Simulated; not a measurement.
Reactions of C$_{3}$H$_{9}$ClOSi, SMILES `CC(C)O[SiH2]Cl`.

Program: an electronic-structure code. Geometries: PBE0-D4/def2-TZVP. ΔE: electronic, gas phase. CCSD(T)/CBS is the MP2 limit (def2-TZVPP, def2-QZVPP) plus CCSD(T) − MP2 in def2-TZVPP, frozen cores. This one scheme is used for every species, atoms too. Functionals use def2-TZVPP. B3LYP here is the variant with VWN-RPA as its local correlation; programs differ in this. No spin–orbit coupling; open shells (•) take unrestricted orbitals. Spin–orbit coupling would lower the free atoms: a little for C, Cl, O, Si. Elements past krypton have def2 core potentials. Bonds to Ge, In are less sure, by a few kJ/mol each and by 10 to 20 or more in all where they break to atoms, as the def2 sets lack core-valence functions. Scalar relativity is left out up to krypton. One conformer a species, not always the lowest.

```tsv
reaction	B3LYP-D4 (kJ/mol)	CCSD/CBS(def2) (kJ/mol)	HF/CBS(def2) (kJ/mol)	ωB97X-V (kJ/mol)
`CC(C)O[SiH2]Cl` + `C[SiH](O)S` → `CO[SiH](C)S` + `CCO[SiH2]Cl`	63	72	56	67
`CC(C)O[SiH2]Cl` → `[SiH3]Cl` + acetone	166	179	148	175
`CC(C)O[SiH2]Cl` + H₂ → `CC(C)O[SiH3]` + HCl	94	92	80	93
`CC(C)O[SiH2]Cl` + `F[CH](F)[GeH3]` → `[CH3][GeH2][CH](F)F` + `CCO[SiH2]Cl`	-17	-19	-19	-16
`CC(C)O[SiH2]Cl` + H₂ → `CCO[SiH2]Cl` + CH₄	-56	-56	-76	-53
`CC(C)O[SiH2]Cl` + `C[O][In]([OH])[SH]` → `C[O][In]([SH])[O]C` + `CCO[SiH2]Cl`	71	79	64	75
`CC(C)O[SiH2]Cl` → `CCO[SiH2]Cl` + `[CH2]` (triplet)	442	440	298	461
`CC(C)O[SiH2]Cl` → 3 C• + Cl• + 9 H• + O• + Si•	5676	5624	4280	5704
`CC(C)O[SiH2]Cl` + `[NH2][Al]([NH2])[OH]` → `C[O][Al]([NH2])[NH2]` + `CCO[SiH2]Cl`	68	78	57	71
`CC(C)O[SiH2]Cl` → HCl + `CC(C)O[SiH]`	284	292	296	302
```

Problem. Give the CCSD(T)/CBS values in the same order. (Estimate.)

Solution. The program gave: 73, 180, 96, -18, -51, 80, 452, 5695, 80, 292 kJ/mol.

Largest T1 diagnostic: 0.016, for `C[O][In]([OH])[SH]`.

Wall times of runs on species here (2 to 15 atoms): PBE0-D4/def2-TZVPP single point (18 runs), 0.05 to 9.5 s each on 2 to 4 threads, plus one NVIDIA H100 GPU for 3 of the runs; PBE0-D4/def2-TZVP vibrational analysis (14 runs), 0.15 s to 5.1 min each on 2 to 4 threads, plus one NVIDIA H100 GPU for one of the runs. They ran on various AMD EPYC and Arm Neoverse processors (where recorded). Some hosts and some GPUs were shared with other jobs. The program was a development build.
